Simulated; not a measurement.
Reaction (redistribution): `NC(=O)[SiH](F)Cl` + `[SiH2]1[S][GeH2]1` → `NC(=O)[SiH2]Cl` + `F[SiH]1[S][GeH2]1`

Isolated molecules relaxed with PBE0-D4/def2-TZVP; ΔE leaves out vibrations. CBS: MP2 limit from def2 TZ/QZ plus the TZ coupled-cluster correction, frozen cores. DFT in def2-TZVPP. B3LYP here is the variant with VWN-RPA as its local correlation; programs differ in this. For Ge outer-core shells are correlated without core-valence functions, which leaves a few kJ/mol of doubt a bond. Scalar relativity is left out up to krypton. Each species was taken in one conformer, which may not be the lowest.

(1) Is it downhill or uphill in electronic energy at CCSD(T)/CBS, and by how much? (Estimate.)

(2) What do these levels give: PBE-D4, r2SCAN-D4, B3LYP-D4, ωB97X-V, ωB97M-V, PBE, B3LYP, MP2/def2-TZVPP, HF/def2-QZVPP, MP2/def2-QZVPP, HF/CBS(def2), MP2/CBS(def2)? (Estimate.)

Largest T1 diagnostic among the species: 0.015.

Results:

(1) The program gave: Uphill: ΔE = +6.2 kJ/mol.

(2) The program gave: PBE-D4 3.1, r2SCAN-D4 5.0, B3LYP-D4 4.5, ωB97X-V 5.9, ωB97M-V 5.7, PBE 2.6, B3LYP 3.7, MP2/def2-TZVPP 7.6, HF/def2-QZVPP 7.6, MP2/def2-QZVPP 6.7, HF/CBS(def2) 7.5, MP2/CBS(def2) 6.2 kJ/mol.

Wall times of runs on species here (7 to 9 atoms): PBE-D4/def2-TZVPP single point (4 runs), 2.3 to 3.4 s each on 2 to 4 threads; PBE0-D4/def2-TZVP vibrational analysis (2 runs), 1.7 to 2 min each on 2 threads. They ran on various AMD EPYC and Arm Neoverse processors. The hosts were shared, so the times are rough. The program was a development build.
